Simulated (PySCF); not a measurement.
## Finite-field polarisability of Ta+ (tantalum, charge +1)

[Xe] 4f14 5d3 6s1, high-spin 5F determinant. Computed with PySCF 2.14 in aug-cc-pVDZ-PP with ECP60MDF, with scalar relativity through the core potential. Frozen: 5s2 5p6. Energy changes in a uniform field (μhartree):

```tsv
axis	F (au)	HF	MP2	CCSD	CCSD(T)
x	0.0019	-97.623	-93.414	-93.530	-93.570
x	0.0038	-390.537	-373.739	-374.199	-374.358
y	0.0019	-97.623	-93.414	-93.530	-93.570
y	0.0038	-390.537	-373.739	-374.199	-374.358
z	0.0019	-97.623	-93.414	-93.530	-93.570
z	0.0038	-390.537	-373.739	-374.199	-374.358
```

Task: Derive α along x at CCSD(T) from the two fields.

Result: With ΔE = −αF²/2 − γF⁴/24, α = −(16 ΔE(F) − ΔE(2F))/(6F²) = 51.84 bohr³.

Task: And the mean polarisability at each level?

Result: HF 54.08, MP2 51.75, CCSD 51.81, CCSD(T) 51.84 bohr³.

Spin-orbit coupling, absent here, splits the open shell strongly.

A double-zeta set is small for polarisabilities.
